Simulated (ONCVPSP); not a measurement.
**What one change does to a pseudopotential (protactinium, ONCV)**

```
Element                 : protactinium
Generator               : ONCVPSP 4.0.1
Type                    : optimised norm-conserving Vanderbilt (ONCV)
Functional              : LDA (Perdew-Wang 92)
Relativity              : scalar-relativistic
Frozen core             : [Xe] 4f14
Valence charge          : 23
Reference configuration : 5d10 5f2 6s2 6p6 6d1 7s1.5 7p0.5
Partial waves           : 6s+7s: rc 2.30 bohr, ncon 4, nbas 9, qcut 4.7 1/bohr, 3 projectors, debl 2.1 Ha; 6p+7p: rc 2.55 bohr, ncon 4, nbas 9, qcut 6.5 1/bohr, 2 projectors; 5d+6d: rc 1.40 bohr, ncon 4, nbas 9, qcut 10.7 1/bohr, 2 projectors; 5f: rc 2.05 bohr, ncon 4, nbas 8, qcut 9.1 1/bohr, 2 projectors, debl 0.5 Ha
Local potential         : polynomial inside 1.35 bohr (lpopt 5, dvloc0 0 Ha)
Core correction         : Teter function, fcfact 4, rcfact 1.3
```

Change: f: qcut 8.

Cutoffs: the cutoffs (Ha) at which the residual kinetic energy of the hardest occupied pseudo-wave falls to 1 and 0.1 mHa per electron; they do not see the model core or the augmentation charge, which bear on the density cutoff. Errors are all-electron minus pseudo energies relative to the spin-unpolarised reference configuration.

Problem. Predict the effect on cutoff, ghosts and configuration errors.

Solution. The potential gets neither clearly harder nor softer (42 Ha and 48 Ha → 42 Ha and 48 Ha); both files keep a bound ghost (s); of the 4 tests that both files solve, the error grows in 1 and shrinks in 0 by more than 15 % and 0.3 meV (median size 5.9 → 5.9 meV).

```tsv
quantity	base	changed
cutoff, loose	42 Ha	42 Ha
cutoff, tight	48 Ha	48 Ha
loose cutoff by channel	s 8.6 Ha, p 11 Ha, d 42 Ha, f 30 Ha	s 8.6 Ha, p 11 Ha, d 42 Ha, f 26 Ha
bound ghosts	s	s
GHOST(+) flags under 300 eV	p at 22.7 eV	p at 22.7 eV
error for 5d10 5f2 6s2 6p6 6d1 7s2 7p0, meV [ΔE -1.56 eV]	+0.6	+0.6
error for 5d10 5f2 6s2 6p6 6d1 7s1 7p0, meV [ΔE 5.24 eV]	-2.9	-2.9
error for 5d10 5f2 6s2 6p6 6d1 7s0 7p0, meV [ΔE 17.35 eV]	-8.9	-9.0
error for 5d10 5f1 6s2 6p6 6d2 7s1 7p0, meV [ΔE 6.73 eV]	+111	+131
s: phases at 2.33 bohr within 0.05 rad from the reference energy up to (Ha; the scan ends near 5)	to the end of the scan	to the end of the scan
p: phases at 2.59 bohr within 0.05 rad from the reference energy up to (Ha; the scan ends near 5)	0.8	0.8
d: phases at 1.42 bohr within 0.05 rad from the reference energy up to (Ha; the scan ends near 5)	to the end of the scan	to the end of the scan
f: phases at 2.08 bohr within 0.05 rad from the reference energy up to (Ha; the scan ends near 5)	to the end of the scan	to the end of the scan
rms error of d²Exc/dni dnj with the model core, mHa	1.34	1.38
```

 A true bound ghost makes a file unfit for plane-wave use even where its test errors are small: the radial tests pick states by their node count and pass the ghost by.

Time and hardware: of two timed runs behind this, the shorter needed 7.4 s of wall time and the longer 7.6 s, on one thread (processor not recorded).
